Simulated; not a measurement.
Task: Coulomb parameter of the 5f shell of the curium ion Cm3+ in the model configuration [Rn] 5f6 6d1, as a second difference U = [E(n + 0.5) + E(n - 0.5) - 2 E(n)] / (0.5)^2 with all orbitals relaxed. "Bare": the charge of the atom changes with n. "Screened": the 6d shell takes up the change at fixed total charge, which measures U(5f,5f) + U(6d,6d) - 2 U(5f,6d). All-electron calculation, scalar-relativistic Kohn-Sham, r2SCAN, spin-unpolarised, spherical densities, finite nucleus; meta-GGA in the generalised Kohn-Sham scheme; Fermi nuclear charge, rms radius 5.8153 fm. Program: a radial shooting solver on a logarithmic mesh with Libxc functionals. Estimate both.

Result: U(bare) = 15.057 eV, U(screened by 6d) = 2.672 eV, against the Slater integral F0(5f,5f) = 21.338 eV with frozen orbitals.

Timing: 5 timed runs behind this took 0.13 to 0.14 s of wall time each (median 0.13 s), on one thread (processor not recorded).
